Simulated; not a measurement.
Species: C₆H₁₈InN₃, SMILES `C[N](C)[In]([N](C)C)[N](C)C` (charge 0, multiplicity 1).

Task: Give a relaxed geometry from PBE-D3(BJ)/def2-SVP.

Result: One answer among several that fit: the end point of this relaxation, one of several conformers (outside a Z-matrix the atoms follow the SMILES, hydrogens last).
Cartesian coordinates (Å) in one orientation:
```xyz
28

C     -1.552     2.542    -0.659
N     -0.227     1.990    -0.489
C      0.772     2.988    -0.175
In     0.012     0.014     0.087
N      1.819    -0.914    -0.317
C      2.902    -0.163    -0.911
C      2.268    -2.052     0.455
N     -1.678    -1.169     0.278
C     -1.564    -2.609     0.221
C     -2.834    -0.715     1.017
H     -1.560     3.295    -1.486
H     -1.948     3.071     0.247
H     -2.281     1.752    -0.934
H      0.563     3.559     0.767
H      1.777     2.531    -0.068
H      0.841     3.749    -0.991
H      2.516     0.678    -1.522
H      3.627     0.261    -0.167
H      3.504    -0.814    -1.593
H      1.411    -2.613     0.880
H      2.947    -1.783     1.307
H      2.843    -2.765    -0.188
H     -1.475    -3.101     1.226
H     -0.686    -2.916    -0.383
H     -2.468    -3.056    -0.264
H     -2.899     0.392     1.025
H     -3.777    -1.096     0.551
H     -2.854    -1.058     2.085
```
